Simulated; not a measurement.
Q: Db, configuration [Rn] 5f14 6d3.5 7s1.5 (fractional occupations, a model configuration). All-electron calculation, Dirac Kohn-Sham, LDA (Slater exchange, Perdew-Wang correlation), spin-unpolarised, spherical densities, finite nucleus; open shells fill j = l - 1/2 first; Fermi nuclear charge, rms radius 5.96 fm (estimated from 0.836 A^(1/3) + 0.57 fm). Program: a radial shooting solver on a logarithmic mesh with Libxc functionals. Some entries of the table are withheld. Estimate them.

orbital,occ.,eigenvalue (hartree),<1/r> (bohr^-1),<r> (bohr)
1s1/2,2,-5915.161,159.0,0.01107
2s1/2,2,-1165.448,41.64,0.04550
2p1/2,2,-1131.961,41.88,0.03593
2p3/2,4,-854.0105,26.61,0.04810
3s1/2,2,-306.1307,14.84,0.1196
3p1/2,2,-290.1186,(1),0.1112
3p3/2,4,-223.9222,(2),0.1329
3d3/2,4,-198.6842,10.65,0.1136
3d5/2,6,-186.4899,9.960,0.1197
4s1/2,2,-83.83567,6.355,0.2571
4p1/2,2,-76.20148,6.263,0.2532
4p3/2,4,-57.83441,4.869,0.2939
4d3/2,4,-45.82079,4.701,0.2863
4d5/2,6,-42.66514,4.457,0.2976
4f5/2,6,-26.82764,(3),0.2782
4f7/2,8,-25.92616,(4),0.2835
5s1/2,2,-20.05745,2.917,0.5159
5p1/2,2,-16.78190,2.809,0.5279
5p3/2,4,-11.78612,2.266,0.6118
5d3/2,4,-6.99756,2.051,0.6596
5d5/2,6,-6.26999,1.949,0.6872
6s1/2,2,-3.01088,1.228,1.115
6p1/2,2,-1.97064,1.105,1.223
6p3/2,4,-1.14079,0.8658,1.499
5f5/2,6,-0.86571,1.484,0.8906
5f7/2,8,-0.74311,1.439,0.9182
7s1/2,1.5,-0.22481,0.3971,3.181
6d3/2,3.5,-0.11461,0.5284,2.500
6d5/2,0,-0.07637,0.4723,2.814

A: 
(1) 3p1/2 <1/r> (bohr^-1): 14.81
(2) 3p3/2 <1/r> (bohr^-1): 10.74
(3) 4f5/2 <1/r> (bohr^-1): 4.232
(4) 4f7/2 <1/r> (bohr^-1): 4.141

Timing: the run behind this took 0.3 s on one thread (processor not recorded).
